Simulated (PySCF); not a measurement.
Problem. What does the GFN2-xTB structure of `O=C([O-])C#C[C@H](F)C(F)F` look like in three dimensions? (Charge -1.)

Solution. 
```
atom  x, y, z in Å
O1     3.9331    0.5377    0.2950
C2     2.8190    0.4793    0.7941
O3     2.3938    0.6926    1.9331
C4     1.6347    0.0460   -0.0972
C5     0.5322   -0.3039   -0.4402
C6    -0.8061   -0.7152   -0.8281
F7    -0.9904   -0.7532   -2.2060
C8    -1.8448    0.2317   -0.2099
F9    -2.0081    1.3617   -0.9274
F10   -3.0814   -0.3495   -0.1553
H11   -1.0226   -1.7344   -0.4707
H12   -1.5584    0.5066    0.8161
```

Orientation and origin are arbitrary. Atoms count from 1 in this order. C2 (carboxylate carbon) is planar (angles 133.0°, 118.5° and 108.5°, sum 360.0°, 0.00 Å off the plane of its three neighbours). The C–C distances run from 1.206 Å (C4≡C5, drawn triple) to 1.544 Å (C2–C4, drawn single), a spread of 0.338 Å. The C–F distances run from 1.348 Å (C8–F9, drawn single) to 1.391 Å (C6–F7, drawn single), a spread of 0.043 Å.

Bonds between heavy atoms (Å): O1=C2 1.222, C2–O3 1.234, C2–C4 1.544, C4≡C5 1.206, C5–C6 1.453, C6–F7 1.391, C6–C8 1.535, C8–F9 1.348, C8–F10 1.367.

The geometry is computed with GFN2-xTB (gas phase).

Point group: C1 (no symmetry element, even within 0.4 Å). Whether it is a minimum is left open (no frequencies). Torsions: O1–C2–C4–C5 170°, C5–C6–C8–F9 82°.

One conformer stands for the species.

The TDDFT B3LYP/def2-SVPD run behind this (12 atoms in its input) took 40 s on one thread (processor not recorded).
